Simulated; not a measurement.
The terbium ion Tb+, configuration [Xe] 4f9 6s1. Method: Dirac Kohn-Sham, PBEsol, spin-unpolarised, spherical densities, point nucleus; open shells are shared between the two j in proportion to 2j + 1; speed of light set to 1370.36 atomic units (10 times the physical value, a model run); computed with a radial shooting solver on a logarithmic mesh with Libxc functionals.

Normalised radial functions P(r) = r R(r) (large component), r in bohr:

```
   r/bohr * 4d5/2, o 5p1/2, + 6s1/2 (the largest magnitude, 1.38, reaches the edge; | marks zero, & curves that meet)
 0.001957                             &
 0.003087                             &
  0.00491                             &+
 0.007808                             &+
  0.01242                             *&
  0.01975                             |&o
  0.03116                             + *o
  0.04956                            +|   &
  0.07882                            +| o       *
   0.1254                          o  |+             *
   0.1994                       o     | +        *
   0.3171                   *        +|  o
   0.5003  *                       +  |        o
   0.7957         *               o   |  +
    1.265            o          *     |    +
    2.013                o        +  *|
    3.201                  +      o   *
     5.05                     +       &
    8.032                           + &
    12.77                             &
```

4d5/2: eigenvalue -154.89 eV, 1 radial node at r = 0.263 bohr, <r> = 0.625 bohr, 90 % of the charge inside 0.939 bohr. 5p1/2: eigenvalue -30.207 eV, 3 radial nodes at r = 0.0972, 0.281, 0.709 bohr, <r> = 1.61 bohr, 90 % of the charge inside 2.37 bohr. 6s1/2: eigenvalue -8.169 eV, 5 radial nodes at r = 0.0297, 0.113, 0.288, 0.668, 1.71 bohr, <r> = 4.00 bohr, 90 % of the charge inside 5.78 bohr.

Run time: the run behind this needed 0.17 s on one thread (processor not recorded).
